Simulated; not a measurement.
Trial structure: Si(OH)4, start shape: trigonal monopyramidal.

```xyz
9

Si     0.0977     0.0000    -0.3436
O      0.0977     0.0000     1.4373
H     -0.7814     0.0000     1.8472
O      1.8786     0.0000    -0.3436
H      2.2885     0.0000     0.5355
O     -0.7928     1.5423    -0.3436
H     -0.9977     1.8973    -1.2227
O     -0.7928    -1.5423    -0.3436
H     -0.9977    -1.8973    -1.2227
```
Charge 0, spin multiplicity 1.

Calculation: PBE/def2-TZVP, restricted.

After 14 energy evaluations the energy has fallen by 228.5 kJ/mol and the intended bonds are there, in a shape that is tetrahedral. The end point (Cs): saddle of order 3, 270i, 202i, 42i cm⁻¹. The lowest imaginary mode moves mainly H7, H9. The symmetry of the start probably held the run here.
Displaced along the imaginary mode, the structure relaxes by a further 13.68 kJ/mol and now the bonds are those of the previous point, in a shape that is tetrahedral (now against before: another conformation, H–O–Si–O torsions 37/81° against 0/35/60/87°). The end point (S4): minimum.

Final geometry:
Distances (Å): Si1–O2 1.649, Si1–O4 1.649, Si1–O6 1.649, Si1–O8 1.649, O2–H3 0.970, O4–H5 0.970, O6–H7 0.970, O8–H9 0.970; angles (°): O2–Si1–O4 106.2, O2–Si1–O6 116.3, O2–Si1–O8 106.2, O4–Si1–O6 106.2, O4–Si1–O8 116.3, O6–Si1–O8 106.2, Si1–O2–H3 115.2, Si1–O4–H5 115.2, Si1–O6–H7 115.2, Si1–O8–H9 115.2.

Bonds are judged by distance (1.2 times the sum of covalent radii, 1.32 for bridging hydrogen, 1.5 where pieces are held stiffly; atoms across a flat four-ring of two O, N, S or halogen bridges, and doubly bridged s-block atoms, are not joined).
